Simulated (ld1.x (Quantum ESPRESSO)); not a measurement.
**Scattering properties, TM potential for Md (Z = 101)**

ld1.x (Quantum ESPRESSO) 7.5 input, shortened:

```
&input
   title='Md', zed=101., rel=1, dft='PBE', iswitch=3,
   config='[Rn] 5f12.5 6d0.5 7s2 7p0'
 /
 &inputp
   pseudotype=2, tm=.true., lloc=-1, rcloc=2.10,
   nlcc=.true., new_core_ps=.true., rcore=0.60
 /
4
7S  1  0   2.00   0.00  3.25  3.25  0.0
6P  2  1   6.00   0.00  2.45  2.45  0.0
6D  3  2   0.50   0.00  3.65  3.65  0.0
5F  4  3  12.50   0.00  0.85  0.85  0.0
 &test
   configts(1)='5f12.5 6p6 6d0.5 7s2 7p0'
 /
```

The phase is arctan(r·u′/u) with u = r·R(r), unwrapped; energies in Ry, scanned from -4 to 5 Ry. A pole is an energy at which the radial function vanishes at the test radius. The pseudo phase is shifted by a multiple of π to meet the all-electron one at the reference energy, and phase errors are pseudo minus all-electron; the curves can meet again beyond the range given. Levels narrower than the energy grid can be missing from the lists of poles. n/a: not evaluated, since a narrow level or a reset projector energy made the automatic matching unsafe.

Task: For each channel, where are the poles, and over which energies does the pseudopotential scatter like the atom?

Result:

```json
{"channel": "s", "radius (bohr)": "3.97", "reference energy (Ry)": "-0.34", "poles, all-electron": "0.27, 3.98", "poles, pseudo": "0.25, 2.80", "unbroken range about the reference energy with phases within 0.05 rad": "below 1.1", "phase error 1 Ry above the reference energy (rad)": "-0.012"}
{"channel": "p", "radius (bohr)": "3.97", "reference energy (Ry)": "-1.99", "poles, all-electron": "-1.98, 1.29", "poles, pseudo": "-1.98, 1.26", "unbroken range about the reference energy with phases within 0.05 rad": "below 2.5", "phase error 1 Ry above the reference energy (rad)": "-0.000"}
{"channel": "d", "radius (bohr)": "3.97", "reference energy (Ry)": "-0.07", "poles, all-electron": "0.23, 2.96", "poles, pseudo": "0.23, 3.03", "unbroken range about the reference energy with phases within 0.05 rad": "below 1.2", "phase error 1 Ry above the reference energy (rad)": "+0.009"}
{"channel": "f", "radius (bohr)": "3.97", "reference energy (Ry)": "-0.59", "poles, all-electron": "2.04", "poles, pseudo": "2.09", "unbroken range about the reference energy with phases within 0.05 rad": "n/a", "phase error 1 Ry above the reference energy (rad)": "n/a"}
```

Note: ghost state, extra bound levels that the all-electron valence spectrum of the same l lacks: s at -57.6 eV. A true bound ghost makes a file unfit for plane-wave use.

Phases in the s channel:

```json
{"E (Ry)": "-4.00", "all-electron": "1.436", "pseudo": "1.436"}
{"E (Ry)": "-3.52", "all-electron": "1.426", "pseudo": "1.426"}
{"E (Ry)": "-3.04", "all-electron": "1.412", "pseudo": "1.412"}
{"E (Ry)": "-2.56", "all-electron": "1.394", "pseudo": "1.394"}
{"E (Ry)": "-2.08", "all-electron": "1.367", "pseudo": "1.367"}
{"E (Ry)": "-1.60", "all-electron": "1.323", "pseudo": "1.323"}
{"E (Ry)": "-1.12", "all-electron": "1.228", "pseudo": "1.227"}
{"E (Ry)": "-0.64", "all-electron": "0.796", "pseudo": "0.794"}
{"E (Ry)": "-0.16", "all-electron": "-1.275", "pseudo": "-1.276"}
{"E (Ry)": "0.32", "all-electron": "-1.589", "pseudo": "-1.594"}
{"E (Ry)": "0.80", "all-electron": "-1.717", "pseudo": "-1.735"}
{"E (Ry)": "1.28", "all-electron": "-1.887", "pseudo": "-1.998"}
{"E (Ry)": "1.76", "all-electron": "-2.601", "pseudo": "-3.919"}
{"E (Ry)": "2.24", "all-electron": "-4.252", "pseudo": "-4.559"}
{"E (Ry)": "2.72", "all-electron": "-4.538", "pseudo": "-4.695"}
{"E (Ry)": "3.20", "all-electron": "-4.634", "pseudo": "-4.794"}
{"E (Ry)": "3.68", "all-electron": "-4.687", "pseudo": "-4.992"}
{"E (Ry)": "4.16", "all-electron": "-4.726", "pseudo": "-7.049"}
{"E (Ry)": "4.64", "all-electron": "-4.763", "pseudo": "-7.676"}
```

Run time: the run behind this took 2.9 s (wall time) on one thread (processor not recorded).
